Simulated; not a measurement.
The numbers below are computed, except where a source is named.
Effect of the nuclear size on the curium ion Cm+, [Rn] 5f7 7s2. Level of theory: Dirac Kohn-Sham, exchange-only LDA, spin-unpolarised, spherical densities, finite nucleus; open shells are shared between the two j in proportion to 2j + 1; Fermi nuclear charge, rms radius 5.8153 fm (a radial shooting solver on a logarithmic mesh with Libxc functionals). The rms radius is varied about that value; shifts are against it.

rms radius (fm),total energy shift (eV),density at nucleus (e/bohr^3),1s1/2 shift (meV),2s1/2 shift (meV),5p1/2 shift (meV),6s1/2 shift (meV),6p1/2 shift (meV),7s1/2 shift (meV),7p1/2 (empty) shift (meV)
5.1524,-115,9.312e+06,-43800,-7710,-7.15,-24.7,0.780,-2.12,0.792
5.2628,-95.9,9.189e+06,-36700,-6450,-5.99,-20.7,0.652,-1.77,0.663
5.8153,0,8.633e+06,0.000,0.000,0.000,0.000,0.000,0.000,0.000
6.327,92.0,8.188e+06,35200,6190,5.78,19.8,-0.617,1.70,-0.634
6.548,133,8.013e+06,50700,8920,8.35,28.5,-0.888,2.45,-0.914

Slopes of the eigenvalues against <r^2> in GHz/fm^2, as finite differences over the two radii next to the reference (eigenvalue slopes, not the field-shift constants of lines): 1s1/2 1410000, 2s1/2 248000, 5p1/2 231, 6s1/2 793, 6p1/2 -24.9, 7s1/2 68.1, 7p1/2 (empty) -25.4.

Run times: 5 timed runs behind this needed 0.17 to 0.18 s of wall time each (median 0.17 s), on one thread (processor not recorded).
